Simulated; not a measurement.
Initial-state core-level shifts of neutral dubnium when its valence configuration changes from [Rn] 5f14 6d3 7s2. All-electron calculation, non-relativistic Kohn-Sham, r2SCAN, spin-unpolarised, spherical densities, point nucleus; meta-GGA in the generalised Kohn-Sham scheme; relativity is left out, which matters for an element this heavy. Program: a radial shooting solver on a logarithmic mesh with Libxc functionals. Shifts are changes of the shell-averaged eigenvalues in eV (positive: less bound); the change of the density at the nucleus, which sets a Mossbauer isomer shift, is in e/bohr^3, on a base of 8.392e+05.

valence	3p	3d	5d	6s	density at nucleus
5f12 6d5 7s2	-17.336	-17.331	-14.159	-5.830	+37.66
5f14 6d2 7s2 7p1	-3.962	-3.968	-3.957	-3.750	+7.12
5f13 6d3 7s2 7p1	-12.701	-12.703	-11.199	-6.869	+26.22
5f14 6d1 7s2 7p2	-7.979	-7.993	-7.955	-7.440	+15.47
5f13 6d3 7s1 7p2	-13.746	-13.748	-12.240	-7.908	+10.63
5f11.5 6d5.5 7s2	-21.808	-21.803	-17.705	-7.219	+47.29
5f13 6d4 7s2	-8.560	-8.556	-7.076	-2.977	+18.68
5f13 6d5 7p1	-6.977	-6.968	-5.493	-1.571	-11.28
5f12 6d3 7s2 7p2	-25.923	-25.933	-22.664	-13.735	+54.50

Time and hardware: 10 timed runs behind this took 0.14 to 0.16 s of wall time each (median 0.15 s), on one thread (processor not recorded).
